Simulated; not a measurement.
All-electron atom: Ac4+ in [Hg] 6p5 (the NIST ground configuration).

All-electron calculation, Dirac Kohn-Sham, LB94 model potential, spin-unpolarised, spherical densities, finite nucleus; open shells fill j = l - 1/2 first; Fermi nuclear charge, rms radius 5.6697 fm. Program: a radial shooting solver on a logarithmic mesh with Libxc functionals.

Energy parts (Ry):
part                    energy
kinetic             62166.0360
electron-nucleus  -131999.1076
Hartree             19192.3253
(The LB94 potential has no energy functional, so no total or exchange-correlation energy is given.)

Orbitals (lengths in bohr, moments of r in powers of bohr):
orbital	occ.	eigenvalue (Ry)	<r^4>	<r>
1s1/2	2	-7873.690	2.324e-07	0.01432
2s1/2	2	-1456.126	0.00003201	0.05936
2p1/2	2	-1404.927	0.00001841	0.04821
2p3/2	4	-1164.345	0.00003310	0.05804
3s1/2	2	-365.9423	0.001141	0.1544
3p1/2	2	-342.1659	0.0009709	0.1452
3p3/2	4	-287.2894	0.001487	0.1629
3d3/2	4	-248.4005	0.0009508	0.1407
3d5/2	6	-237.0622	0.001076	0.1460
4s1/2	2	-93.27224	0.02384	0.3378
4p1/2	2	-82.61438	0.02444	0.3365
4p3/2	4	-68.64849	0.03619	0.3725
4d3/2	4	-51.29521	0.03886	0.3708
4d5/2	6	-48.69873	0.04341	0.3818
4f5/2	6	-25.98174	0.04964	0.3750
4f7/2	8	-25.32195	0.05244	0.3805
5s1/2	2	-22.47915	0.4536	0.7119
5p1/2	2	-18.43987	0.5562	0.7440
5p3/2	4	-15.23231	0.8391	0.8253
5d3/2	4	-9.30469	1.514	0.9378
5d5/2	6	-8.83950	1.711	0.9668
6s1/2	2	-5.96550	10.33	1.557
6p1/2	2	-4.78093	15.92	1.726
6p3/2	3	-4.20274	24.17	1.923

The highest occupied level is 6p3/2 at -57.181 eV. Summed over all electrons, <r^2> = 45.87 bohr^2, which gives a Langevin (diamagnetic) susceptibility term of -36.3 x 10^-6 cm^3/mol.

Time and hardware: the run behind this took 0.18 s of wall time on one thread (processor not recorded).
